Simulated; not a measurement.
Results of a calculation; reference values are marked as such.
Question: Successive ionisation energies (eV) of one element, from differences of total energies of ions in their ground configurations, starting at charge 44: 2165.0, 2242.7, 2321.4, 2401.0, 2775.9, 2849.6, 2923.9, 2998.7, 3074.1, 3150.0, 3294.7, 3373.5, 3452.8, 3532.6, 3843.3, 3919.9, 3996.7, 4073.6, 4514.4, 4598.9, 4831.1, 4914.5. Level of theory: Dirac Kohn-Sham, PBE, spin-unpolarised, spherical densities, finite nucleus; open shells fill j = l - 1/2 first; Fermi nuclear charge, rms radius 5.8948 fm (a radial shooting solver on a logarithmic mesh with Libxc functionals). Which element is it?

Answer: Plutonium (Z = 94). The first species listed is Pu44+ in [Kr] 4d10 4f4, the last Pu65+ in [Ar] 3d10 4s1.

Run times: 23 timed runs behind this needed 0.08 to 0.13 s of wall time each (median 0.1 s), on one thread (processor not recorded).
